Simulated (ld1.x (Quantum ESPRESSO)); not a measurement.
**Varying the TM potential for uranium (U)**

Base potential:

- Element: uranium (U)
- Generator: ld1.x (Quantum ESPRESSO) 7.5
- Type: norm-conserving Troullier–Martins (Kleinman–Bylander form)
- Functional: PW91
- Relativity: fully relativistic
- Frozen core: [Xe] 4f14 5d10 6s2
- Valence charge: 12
- Reference configuration: 5f3 6p6 6d1 7s2 7p0
- Partial waves: 6p (bound): rc 2.55 bohr; 6d (bound): rc 2.90 bohr; 5f (bound): rc 1.70 bohr; 7s (bound): rc 3.65 bohr
- Local potential: the s channel
- Core correction: a·sin(br)/r model core inside 1.70 bohr

Open shells are filled in proportion to 2j + 1 (rel_dist='average').

Cutoffs, loose and tight: the cutoffs (Ry, on a coarse ladder) from which the occupation-weighted sum of valence levels, in a spherical-Bessel basis at the reference potential, stays within 10 and 1 mRy of its value at 400 Ry. They do not see the model core or the augmentation charge, which bear on the density cutoff. Test errors are all-electron minus pseudo excitation energies from the reference, over the configurations 5f3 6p6 6d1 7s1 7p0; 5f3 6p6 6d1 7s0 7p0; 5f3 6p6 6d0 7s0 7p0; 5f3 6p5 6d1 7s2 7p0; 5f3 6p6 6d2 7s1 7p0; 5f3 6p6 6d2 7s0 7p0; 5f3 6p6 6d1.5 7s1.5 7p0. A dash means not determined; rows that change the core or the reference have their own tests.

Cutoffs are not given where the Bessel-basis levels miss the radial ones by over 6 mRy, ghosts where they miss by over 20 mRy; a channel whose overlap is not positive is not tested.

```tsv
change	outcome	cutoff, loose	cutoff, tight	bound ghosts	largest test error (meV)
base	generated	90 Ry	100 Ry	none	-131
wave 7s (bound): rc 3.65 bohr becomes 7s (bound): rc 2.40 bohr	generated	–	–	not determined	+313
wave 7s (bound): rc 3.65 bohr becomes 7s (bound): rc 3.20 bohr	generated	90 Ry	100 Ry	none	-122
wave 7s (bound): rc 3.65 bohr becomes 7s (bound): rc 3.62 bohr	generated	90 Ry	100 Ry	none	-134
wave 7s (bound): rc 3.65 bohr becomes 7s (bound): rc 4.96 bohr	generated	90 Ry	100 Ry	none	-281
wave 7s (bound): rc 3.65 bohr becomes 7s (bound): rc 5.30 bohr	generated	90 Ry	100 Ry	none	-424
```

Question: What comes out with this change to the base: wave 7s (bound): rc 3.65 bohr becomes 7s (bound): rc 4.10 bohr?

Answer: outcome: generated; cutoff, loose: 90 Ry; cutoff, tight: 100 Ry; bound ghosts: none; largest test error (meV): -99.

Reading the sweep of the s radius (base included, trends over the rows without a ghost): The loose cutoff stays near 90 Ry. The median size of the test errors (rows with all tests solved) is not monotonic: lowest 8.3 meV at 4.96 bohr, highest 30.1 meV at 3.65 bohr.

Timing: 7 timed runs behind this took 3.3 to 4.8 s of wall time each (median 3.4 s), on one thread (processor not recorded).
